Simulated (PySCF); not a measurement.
Predicted spectroscopic data

PySCF 2.14.0 with density-fitted response routines calculation with shielding tensors at PBE0/pcSseg-1 (GIAO) and PBE0-D3(BJ)/def2-SVP geometry; isolated molecule, non-relativistic Hamiltonian, rapidly exchanging positions averaged, one computed conformer.

δ = σ(ref) − σ, references computed at the same level: TMS for ¹H (σ = 31.27 ppm) and ¹³C (σ = 184.41 ppm). Splittings of carbon signals by F and P are missing where no couplings were computed. Where no couplings were computed, multiplicities follow the n + 1 count of equivalent neighbours, and m marks all less simple cases (inequivalent or close neighbours, rings, F or P nearby). Shifts are as computed. Against solution values, carbons near 30 ppm lie about +2 ppm off and those near 130 ppm about +5 ppm. Of 1313 compounds with measured shifts, 239 miss one by over three times the rms of a fit or turn the order of signals round; such compounds aren't used in these exercises.

Compound 1 (C7H14SSi). ¹H NMR (600 MHz, computed): δ 4.45 (s, 3H), 1.83 (m, 1H), 1.79 (m, 1H), 1.76 (m, 1H), 1.66 (m, 1H), 1.58 (m, 1H), 1.47 (m, 1H), 1.46 (m, 1H), 1.33 (m, 1H), 1.12 (m, 1H), 0.79 (m, 1H), 0.43 (m, 1H). ¹³C{¹H} NMR (computed): δ 40.3, 32.0, 30.7, 29.4, 28.2, 27.8, 19.6. Structure: `[SiH3]S[C@@H]1CC12CCCC2`.

Compound 2 (C7H13FO2). ¹H NMR (600 MHz, computed): δ 4.77 (s, 1H), 3.21 (s, 6H), 2.04 (m, 3H), 1.54 (s, 3H). ¹³C{¹H} NMR (computed): δ 160.7 (C), 117.0 (C), 101.0 (CH), 54.2 (CH3), 17.0 (CH3), 10.5 (CH3). Structure: SMILES C/C(C(OC)OC)=C(\C)F.

Time and hardware: of two timed runs behind this (PBE0/pcSseg-1 NMR shielding; inputs of 23 atoms), the shorter took 51 s of wall time and the longer 89 s, on one thread of Arm Neoverse V1. The hosts were shared, so the times are rough.
